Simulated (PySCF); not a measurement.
# Correlation energy of Sg⁶⁶⁺ (seaborgium, charge +66)

[Kr] 4d4, high-spin 5D determinant. All numbers are calculated (PySCF 2.14, scalar relativity by spin-free X2C-1e, in an even-tempered Gaussian basis (17 s from 11 bohr⁻², ratio 2.5; 14 p from 15 bohr⁻², ratio 2.5; 8 d from 15 bohr⁻², ratio 2.5; 4 f from 63 bohr⁻², ratio 2.7; 3 g from 94 bohr⁻², ratio 2.7)). Frozen: [Ar] 3d10; 12 electrons correlated; the 35 highest virtual orbitals of each spin left out.

```
  level  correlation energy (mhartree)
   CCSD                        -282.89
    (T)                          -0.40
CCSD(T)                        -283.29
```

Diagnostics: T1 = 0.00017, D1 = 0.0004, largest double amplitude 0.014.

Is a single reference adequate?

Yes, within this model without spin-orbit coupling: T1 lies below 0.03 and no double amplitude reaches 0.07.

At this charge the one-electron X2C treatment keeps the bare 1/r₁₂, with no two-electron picture change or Breit term. The effect here is smaller than on the frozen 1s shell; and a scalar Hamiltonian misses the large spin-orbit splitting of the p shells, which matters for ns² → np² pairs.

Spin-orbit coupling is strong in this species, so the high-spin LS determinant is a model state.

Cost: the PySCF run behind this needed 2.2 min of wall time on one thread of Arm Neoverse V1. The host was shared with other jobs, which can slow a run. Work shared with other runs, such as the integrals, isn't counted.
